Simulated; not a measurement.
All-electron atom: No2+ in [Rn] 5f14. Calculated with a radial shooting solver on a logarithmic mesh with Libxc functionals: non-relativistic Kohn-Sham, PBE, spin-polarised, spherical densities, point nucleus; relativity is left out, which matters for an element this heavy.

X-ray form factor f0, the Fourier transform of the density (f0(0) = 100):

sin(theta)/lambda (1/angstrom),f0 (electrons)
0.05,99.032
0.1,96.302
0.15,92.263
0.2,87.476
0.25,82.445
0.3,77.522
0.4,68.661
0.5,61.272
0.6,55.109
0.8,45.570
1,38.828
1.25,32.727
1.5,27.763
2,19.777

The run behind this took 0.37 s on one thread (processor not recorded).
